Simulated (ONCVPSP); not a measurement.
# Building the ONCV potential for Ca (PBE, scalar-relativistic).

ONCVPSP 4.0.1 input, shortened (lines: element, Z, core and valence counts, functional; n l f; lmax; l rc ep ncon nbas qcut; lloc lpopt rc5 dvloc0; l nproj debl; icmod fcfact rcfact), PBE, scalar-relativistic:

```
  Ca 20.00    4    3        4      upf
    1    0    2.00
    2    0    2.00
    2    1    6.00
    3    0    2.00
    3    1    6.00
    3    2    0.50
    4    0    1.50
    2
    0    3.45    0.00    4    7    2.10
    1    1.35    0.00    4    9    5.60
    2    2.45    0.00    4    9    7.20
    4    5    0.90    2.00
    0    2    2.80
    1    2    0.90
    2    1    1.00
    3    2.75    1.25
```

In the p channel the program set the typed energies aside and used -0.978, 0.250 Ha.

All-electron outer shells of the reference configuration (PBE, scalar-relativistic, ld1.x):

```json
{"shell": "3s", "level (eV)": "-45.60", "outermost node (bohr)": "0.45", "outermost maximum (bohr)": "0.99"}
{"shell": "3p", "level (eV)": "-26.61", "outermost node (bohr)": "0.42", "outermost maximum (bohr)": "1.06"}
{"shell": "4s", "level (eV)": "-3.44", "outermost node (bohr)": "1.44", "outermost maximum (bohr)": "3.51"}
{"shell": "3d", "level (eV)": "-1.10", "outermost node (bohr)": "–", "outermost maximum (bohr)": "1.32"}
```

Calculated quality:

```json
{
 "Cutoffs needed": "16 Ha and 19 Ha (the cutoffs (Ha) at which the residual kinetic energy of the hardest occupied pseudo-wave falls to 1 and 0.1 mHa per electron)",
 "Ghost test": "ghosts flagged at negative energy: s at -29.6 eV; GHOST(+) flagged for s at 88.9 eV; a true bound ghost makes a file unfit for plane-wave use",
 "Configuration tests": "1 of 4 tests not solved or not reliable",
 "rms error of d²Exc/dni dnj": "3.61 mHa without and 3.08 mHa with the model core"
}
```

Generation and tests took about 2.5 s on one core of a shared server CPU.
